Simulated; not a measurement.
Geometry optimisation, DFT PBE, scalar-relativistic, plane waves, PAW.

input.yaml

```yaml
crystal:
  lattice:
    - [7.398, 0.0, 0.0]
    - [-3.699, 6.406856, 0.0]
    - [0.0, 0.0, 12.0]
  atoms:
    - { symbol: C, position: [0.0, 0.0, 0.0833333] }
    - { symbol: C, position: [0.2222222, 0.1111111, 0.0833333] }
    - { symbol: C, position: [0.0, 0.3333333, 0.0833333] }
    - { symbol: C, position: [0.2222222, 0.4444444, 0.0833333] }
    - { symbol: C, position: [0.0, 0.6666667, 0.0833333] }
    - { symbol: C, position: [0.2222222, 0.7777778, 0.0833333] }
    - { symbol: C, position: [0.3333333, 0.0, 0.0833333] }
    - { symbol: C, position: [0.5555556, 0.1111111, 0.0833333] }
    - { symbol: C, position: [0.3333333, 0.3333333, 0.0833333] }
    - { symbol: C, position: [0.5555556, 0.4444444, 0.0833333] }
    - { symbol: C, position: [0.3333333, 0.6666667, 0.0833333] }
    - { symbol: C, position: [0.5555556, 0.7777778, 0.0833333] }
    - { symbol: C, position: [0.6666667, 0.0, 0.0833333] }
    - { symbol: C, position: [0.8888889, 0.1111111, 0.0833333] }
    - { symbol: C, position: [0.6666667, 0.3333333, 0.0833333] }
    - { symbol: C, position: [0.8888889, 0.4444444, 0.0833333] }
    - { symbol: C, position: [0.6666667, 0.6666667, 0.0833333] }
    - { symbol: C, position: [0.8888889, 0.7777778, 0.0833333] }
    - { symbol: Si, position: [0.8810343, 0.7882753, 0.2425] }
    - { symbol: F, position: [0.9994305, 0.9854935, 0.322] }
    - { symbol: F, position: [0.7626382, 0.5910571, 0.322] }
basis:
  ecutwfc: 420.0
kpoints:
  mp_grid: { grid: [2, 2, 1] }
hamiltonian:
  xc: pbe
  pseudopotentials: { kind: paw, paw: { folder: soft_1 } }
scf:
  occupations: { method: gaussian, width: 0.05 }
  lower_state_search: "off"
relax:
  f_tol: 0.03
  max_steps: 60
  adjacent_minimum: "off"
```

Command:

```bash
$ dft run input.yaml --threads 1 --pin off --max-ram 3072MiB --backend cpu --events-out ev --progress --plain --runs-dir out
```

**Question.** Where does it end, and by what steps?

**Answer.** The run converged. Limits of this set-up: coarse k mesh, slab without dipole correction, no dispersion correction for a molecule that may bind weakly. After 20 steps the energy has fallen by 2.887 eV; Si19 moved furthest, 1.41 Å. Parted: C18–Si19 (1.91 → 3.43 Å).

```csv
step,energy less start (eV),largest force component (eV/Å),accepted
0,0.0000,2.428,yes
1,-0.5897,2.311,yes
2,-1.2791,2.983,yes
3,-1.8732,2.536,yes
4,-2.3508,2.061,yes
5,-2.6472,1.275,yes
6,-2.8048,0.445,yes
7,-2.8587,0.262,yes
8,-2.8548,0.557,no
9,-2.8731,0.142,yes
10,-2.8812,0.128,yes
11,-2.8843,0.233,yes
12,-2.8858,0.214,yes
13,-2.8862,0.178,yes
14,-2.8764,0.347,no
15,-2.8869,0.077,yes
16,-2.8791,0.298,no
17,-2.8871,0.033,yes
18,-2.8873,0.030,yes
19,-2.8857,0.200,no
20,-2.8874,0.022,yes
```

```xyz
21
Lattice="7.3980 0.0000 0.0000 -3.6990 6.4069 0.0000 0.0000 0.0000 12.0000" Properties=species:S:1:pos:R:3
C -0.071 -0.019 0.871
C 1.176 0.699 0.865
C -1.304 2.130 0.865
C -0.071 2.842 0.865
C -2.523 4.258 0.867
C -1.304 4.963 0.865
C 2.395 -0.005 0.864
C 3.628 0.706 0.865
C 1.175 2.123 0.864
C 2.395 2.826 0.865
C -0.071 4.251 0.864
C 1.175 4.970 0.866
C 4.874 -0.013 0.865
C 6.094 0.692 0.867
C 3.628 2.115 0.865
C 4.874 2.834 0.865
C 2.394 4.265 0.869
C 3.628 4.977 0.874
Si 3.342 5.317 4.273
F 4.675 6.236 4.394
F 3.989 3.832 4.380
```

Whether the end is a true minimum wasn't checked by a vibrational analysis.

Time of the run: 2.8 min on 1 thread of Arm Neoverse V1, on a shared host, peak memory 0.67 GiB.
